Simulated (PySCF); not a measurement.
## Excitation energy of Ac²⁺ by level of theory

Ac²⁺ [Rn] 7s1 (2S) → Ac²⁺ [Rn] 5f1 (2F), as a difference of total energies. Calculation: PySCF 2.14, in cc-pVDZ-X2C (9s8p6d4f1g, 100 functions); scalar relativity by spin-free X2C-1e. Correlated levels: valence and next inner shell: [Kr] 4d10 4f14 frozen. The calculations carry no spin-orbit coupling.

```
                                method  excitation energy (eV)
                                   UHF                   4.110
    MP2 (valence and next inner shell)                   3.860
SCS-MP2 (valence and next inner shell)                   3.826
   CCSD (valence and next inner shell)                   3.839
CCSD(T) (valence and next inner shell)                   3.827
```

**Question.** How much does correlation contribute at CCSD(T) (valence and next inner shell)?

**Answer.** 3.827 − (4.110) = -0.283 eV, measured against UHF.

A first-order spin-orbit estimate (lowest level to lowest level, LS coupling) adds -0.237 eV.

The basis was made for the ground configuration and has no added diffuse functions, so the excitation energy can come out too high.
